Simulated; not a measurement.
Someone proposes this structure and relaxes it. [SnCl]+, multiplicity 1.

```xyz
2

Sn    -0.6805    -0.6786    -0.6631
Cl     0.6805     0.6786     0.6631
```
Charge +1, spin multiplicity 1.

Describe the outcome of relaxing it with PBE/def2-TZVP with def2 ECPs, unrestricted as run.

After 3 energy evaluations the energy has fallen by 0.48 kcal/mol and the intended bonds are there. The end point (C∞v): minimum.

Final geometry:
```xyz
2

Sn    -0.6655    -0.6636    -0.6485
Cl     0.6655     0.6636     0.6485
```

No other multiplicity that converged ends lower. At the end point <S²> = 0.00. Spin–orbit coupling is left out, which matters for heavy atoms. Bonds are judged by distance (1.2 times the sum of covalent radii, 1.32 for bridging hydrogen, 1.5 where pieces are held stiffly; atoms across a flat four-ring of two O, N, S or halogen bridges, and doubly bridged s-block atoms, are not joined).
